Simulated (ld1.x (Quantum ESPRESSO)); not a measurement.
Scattering properties, TM semilocal potential for Pu (Z = 94)

```
Element                 : plutonium
Generator               : ld1.x (Quantum ESPRESSO) 7.5
Type                    : norm-conserving Troullier–Martins (semilocal form)
Functional              : LDA (PZ)
Relativity              : scalar-relativistic
Frozen core             : [Rn]
Valence charge          : 8
Reference configuration : 5f5 6d1 7s2 7p0
Partial waves           : 7p (bound, empty): rc 3.95 bohr; 6d (bound): rc 2.50 bohr; 5f (bound): rc 1.75 bohr; 7s (bound): rc 2.80 bohr
Local potential         : the s channel
Core correction         : a·sin(br)/r model core inside 1.10 bohr
```

The phase is arctan(r·u′/u) with u = r·R(r), unwrapped; energies in Ry, scanned from -2 to 5 Ry. A pole is an energy at which the radial function vanishes at the test radius. The pseudo phase is shifted by a multiple of π to meet the all-electron one at the reference energy, and phase errors are pseudo minus all-electron; the curves can meet again beyond the range given. Levels narrower than the energy grid can be missing from the lists of poles.

```
channel  radius (bohr)  reference energy (Ry)  poles, all-electron      poles, pseudo  unbroken range about the reference energy with phases within 0.05 rad  phase error 1 Ry above the reference energy (rad)
      s           4.32                  -0.33           0.19, 3.43   0.17, 1.95, 4.50                                                              below 0.7                                             -0.036
      p           4.32                  -0.09    -1.81, 1.02, 4.61         0.86, 2.95                                                            -1.8 to 1.0                                             -0.045
      d           4.32                  -0.17           0.03, 2.43         0.03, 2.39                                                              below 3.6                                             -0.013
      f           4.32                  -0.39    -0.38, 1.68, 4.62  -0.38, 1.70, 4.75                                                              below 2.7                                             +0.011
```

Phases in the d channel:

```json
{"E (Ry)": "-2.00", "all-electron": "1.402", "pseudo": "1.402"}
{"E (Ry)": "-1.76", "all-electron": "1.390", "pseudo": "1.390"}
{"E (Ry)": "-1.52", "all-electron": "1.374", "pseudo": "1.374"}
{"E (Ry)": "-1.28", "all-electron": "1.354", "pseudo": "1.354"}
{"E (Ry)": "-1.04", "all-electron": "1.324", "pseudo": "1.324"}
{"E (Ry)": "-0.80", "all-electron": "1.275", "pseudo": "1.275"}
{"E (Ry)": "-0.56", "all-electron": "1.171", "pseudo": "1.171"}
{"E (Ry)": "-0.32", "all-electron": "0.664", "pseudo": "0.664"}
{"E (Ry)": "-0.08", "all-electron": "-1.387", "pseudo": "-1.387"}
{"E (Ry)": "0.16", "all-electron": "-1.672", "pseudo": "-1.673"}
{"E (Ry)": "0.40", "all-electron": "-1.805", "pseudo": "-1.806"}
{"E (Ry)": "0.64", "all-electron": "-1.972", "pseudo": "-1.976"}
{"E (Ry)": "0.88", "all-electron": "-2.381", "pseudo": "-2.399"}
{"E (Ry)": "1.12", "all-electron": "-3.599", "pseudo": "-3.644"}
{"E (Ry)": "1.36", "all-electron": "-4.292", "pseudo": "-4.308"}
{"E (Ry)": "1.60", "all-electron": "-4.500", "pseudo": "-4.509"}
{"E (Ry)": "1.84", "all-electron": "-4.596", "pseudo": "-4.603"}
{"E (Ry)": "2.08", "all-electron": "-4.654", "pseudo": "-4.660"}
{"E (Ry)": "2.32", "all-electron": "-4.696", "pseudo": "-4.702"}
{"E (Ry)": "2.56", "all-electron": "-4.730", "pseudo": "-4.737"}
{"E (Ry)": "2.80", "all-electron": "-4.762", "pseudo": "-4.771"}
{"E (Ry)": "3.04", "all-electron": "-4.796", "pseudo": "-4.809"}
{"E (Ry)": "3.28", "all-electron": "-4.837", "pseudo": "-4.858"}
{"E (Ry)": "3.52", "all-electron": "-4.896", "pseudo": "-4.935"}
{"E (Ry)": "3.76", "all-electron": "-5.000", "pseudo": "-5.102"}
{"E (Ry)": "4.00", "all-electron": "-5.268", "pseudo": "-5.728"}
{"E (Ry)": "4.24", "all-electron": "-6.381", "pseudo": "-7.164"}
{"E (Ry)": "4.48", "all-electron": "-7.363", "pseudo": "-7.553"}
{"E (Ry)": "4.72", "all-electron": "-7.599", "pseudo": "-7.677"}
{"E (Ry)": "4.96", "all-electron": "-7.693", "pseudo": "-7.739"}
```

The calculation behind this took 3.8 s of wall time on one thread (processor not recorded).
